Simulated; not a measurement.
Species: Pa4.5+. Configuration: [Xe] 4f14 5d10 5f(up 1, down 1) 6p6 6s(up 0.25, down 0.25) (fractional occupations, a model configuration).

Method: scalar-relativistic Kohn-Sham, LDA (Slater exchange, Perdew-Wang correlation), spin-polarised, spherical densities, point nucleus; computed with a radial shooting solver on a logarithmic mesh with Libxc functionals.

Energy parts (Ry):
total: -54373.1843
kinetic: 63720.9321
electron-nucleus: -137197.9870
Hartree: 19999.1445
exchange-correlation: -895.2739

Orbitals (lengths in bohr, moments of r in powers of bohr; r(max) is where P^2 peaks; r(90%) holds 90 % of the orbital's charge):
| orbital | occ. | eigenvalue (Ry) | <r^4> | <1/r> | r(max) | r(90%) |
|---|---|---|---|---|---|---|
| 1s | 2 | -8306.560 | 2.072e-07 | 120.6 | 0.008280 | 0.0257 |
| 2s | 2 | -1549.424 | 0.00002855 | 28.39 | 0.04911 | 0.0909 |
| 2p | 6 | -1292.285 | 0.00002576 | 23.81 | 0.04185 | 0.0886 |
| 3s | 2 | -392.1483 | 0.001009 | 10.47 | 0.1389 | 0.221 |
| 3p | 6 | -320.6116 | 0.001196 | 9.178 | 0.1415 | 0.231 |
| 3d | 10 | -257.6087 | 0.0009215 | 8.529 | 0.1155 | 0.217 |
| 4s | 2 | -101.5953 | 0.02057 | 4.564 | 0.3096 | 0.466 |
| 4p | 6 | -78.22413 | 0.02849 | 4.021 | 0.3306 | 0.507 |
| 4d | 10 | -54.40010 | 0.03599 | 3.633 | 0.3338 | 0.539 |
| 4f | 14 | -28.99769 | 0.04250 | 3.287 | 0.2904 | 0.562 |
| 5s | 2 | -24.97144 | 0.3770 | 2.052 | 0.6453 | 0.962 |
| 5p | 6 | -17.76966 | 0.6226 | 1.770 | 0.7173 | 1.09 |
| 5d | 10 | -10.12524 | 1.290 | 1.464 | 0.8145 | 1.31 |
| 5f | 2 | -3.29902 | 8.639 | 0.9529 | 1.083 | 2.12 |
| 6s | 0.5 | -6.49932 | 8.057 | 0.8978 | 1.366 | 2.07 |
| 6p | 6 | -4.64808 | 16.33 | 0.7410 | 1.606 | 2.47 |

The highest occupied level is 5f at -44.886 eV. The density falls to 0.001 e/bohr^3 at r = 3.43 bohr. Summed over all electrons, <r^2> = 45.45 bohr^2, which gives a Langevin (diamagnetic) susceptibility term of -36 x 10^-6 cm^3/mol.

Cost: the calculation behind this needed 0.45 s of wall time on one thread (processor not recorded).
